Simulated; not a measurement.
Relaxed structures of C3H5B, singlet (PBE0-D4/def2-TZVP; forces vanish, vibrations not checked; lower isomers may exist, and structures with a doubtful reference or unclear bonds are left out; Å). Basis: def2-TZVPP; cores frozen in the correlated methods.

**Question.** Rank them by CCSD(T) energy, lowest first, and give each one's height above the lowest. Links in brackets join atoms within 1.22 times the sum of their covalent radii (1.1 for two metals). (To be estimated.)
A.
C₃H₅B ([CH3][C]1[BH][CH]1)
```
9
angstrom
B -1.3922 -0.7048 0.2725
C -1.0591 0.7077 0.0869
C -0.0308 -0.1645 0.1218
C 1.4400 -0.2045 0.0315
H -2.1654 -1.5876 0.4247
H -1.2206 1.7719 -0.0275
H 1.8845 0.7831 -0.1093
H 1.7429 -0.8508 -0.7966
H 1.8552 -0.6543 0.9373
```
B.
C₃H₅B ([BH][CH][CH][CH2])
```
9
angstrom
B -1.6538 -0.5790 0.6872
C -0.8812 0.3890 0.0753
C 0.4914 0.5512 -0.3634
C 1.4740 -0.3446 -0.2527
H -2.4001 -1.3272 1.2003
H -1.5450 1.2476 -0.1034
H 0.7260 1.5053 -0.8274
H 2.4700 -0.1232 -0.6147
H 1.3187 -1.3191 0.1987
```
C.
C₃H₅B ([CH2][B][CH][CH2])
```
9
angstrom
B -0.6818 0.2380 0.0240
C -1.9362 -0.0235 0.5393
C 0.6958 0.4853 -0.5403
C 1.7239 -0.2984 -0.1968
H -2.5102 -0.9005 0.2569
H -2.4219 0.6318 1.2555
H 0.8581 1.2566 -1.2903
H 2.7051 -0.1949 -0.6515
H 1.6099 -1.0821 0.5450
```

**Answer.** By the calculation: A (0.000 eV), C (0.474 eV), B (1.046 eV). Heights count from the lowest.

The T1 diagnostic stays at or below 0.014. The restricted Hartree–Fock reference is unstable towards an unrestricted one at one or more of these structures.

For scale, one of the runs: CCSD(T)/def2-TZVPP, 194 basis functions, launched by `dft run in.yaml --threads 2 --pin off --events-out ev --progress --plain --max-ram 4352MiB`. The run took 38 s on 2 CPU threads of an Intel Xeon Platinum 8259CL (shared host), with 2.3 GiB of host memory at its peak.
